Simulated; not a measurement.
Molecule: GaI (charge 0, singlet). SMILES: [Ga][I]

Atoms: Ga1, I2. Bonds: Ga1-I2.

Optimised bond lengths (Å) and angles (degrees) at several levels: r2SCAN/def2-TZVP with the program; PBE0/def2-TZVP with the program; MP2/def2-TZVP with the program (frozen core: only the valence electrons are correlated, not the Ga 3d or I 4d shells).

```
coordinate  r2SCAN/def2-TZVP  PBE0/def2-TZVP  MP2/def2-TZVP
----------  ----------------  --------------  -------------
Ga1-I2                 2.579           2.589          2.606
```
